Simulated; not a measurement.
Results of a calculation; reference values are marked as such.
Species: Rn3+. Configuration: [Hg] 6p3. Level of theory: scalar-relativistic Kohn-Sham, PBEsol, spin-polarised, spherical densities, point nucleus; open shells are filled with parallel spins first (spin-orbit coupling, left out, can overturn this in heavy ions) (a radial shooting solver on a logarithmic mesh with Libxc functionals).

Normalised radial functions P(r) = r R(r), r in bohr:

r           5d up  6s down  6p down
0.002981   0.0003   0.0922   0.0085
0.00404    0.0007   0.1031   0.0137
0.005432   0.0014   0.1091   0.0216
0.007303   0.0031   0.1062   0.0335
0.009818   0.0068   0.0891   0.0505
0.0132     0.0143   0.0524   0.0734
0.01789    0.0298  -0.0079   0.1014
0.02405    0.0588  -0.0815   0.1270
0.03234    0.1097  -0.1468   0.1380
0.04348    0.1893  -0.1637   0.1147
0.05845    0.2929  -0.0914   0.0396
0.07859    0.3859   0.0671  -0.0787
0.1065     0.3892   0.2183  -0.1810
0.1432     0.2080   0.1887  -0.1584
0.1925    -0.1605  -0.0685   0.0284
0.2589    -0.5192  -0.3169   0.2410
0.348     -0.5349  -0.2022   0.2224
0.4679    -0.0570   0.2453  -0.0924
0.6341     0.6612   0.4924  -0.3996
0.8526     1.0833   0.1226  -0.2936
1.146      0.9997  -0.5489   0.2018
1.541      0.6167  -0.9024   0.6806
2.072      0.2579  -0.7374   0.7929
2.786      0.0676  -0.3596   0.5556
3.775      0.0090  -0.0965   0.2330
5.076      0.0006  -0.0134   0.0559
6.824      0.0000  -0.0008   0.0065

5d up: eigenvalue -77.490 eV, 2 radial nodes at r = 0.171, 0.480 bohr, <r> = 1.07 bohr, 90 % of the charge inside 1.59 bohr. 6s down: eigenvalue -49.673 eV, 5 radial nodes at r = 0.0173, 0.0702, 0.180, 0.402, 0.901 bohr, <r> = 1.76 bohr, 90 % of the charge inside 2.51 bohr. 6p down (empty): eigenvalue -33.019 eV, 4 radial nodes at r = 0.0650, 0.186, 0.435, 1.03 bohr, <r> = 2.16 bohr, 90 % of the charge inside 3.10 bohr.

Cost: the run behind this took 0.43 s of wall time on one thread (processor not recorded).
